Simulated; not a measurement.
He+, configuration 1s0.5 2s0.5 (fractional occupations, a model configuration). Method: Dirac Kohn-Sham, LDA (Slater exchange, VWN5 correlation), spin-unpolarised, spherical densities, finite nucleus; Gaussian nuclear charge, rms radius 1.6755 fm; computed with a radial shooting solver on a logarithmic mesh with Libxc functionals.

Unscreened Slater integrals over Kohn-Sham orbitals (eV). Large and small components are both included. Empty in this configuration: 2p1/2.

integral,value
"F0(2s1/2,2s1/2)",7.3783
"F0(2s1/2,1s1/2)",10.256
"G0(2s1/2,1s1/2)",0.93004
"F0(2s1/2,2p1/2)",7.7595
"G1(2s1/2,2p1/2)",4.5568
"F0(1s1/2,1s1/2)",34.107
"F0(1s1/2,2p1/2)",11.344
"G1(1s1/2,2p1/2)",1.8463
"F0(2p1/2,2p1/2)",8.3446

Run time: the run behind this took 0.05 s of wall time on one thread (processor not recorded).
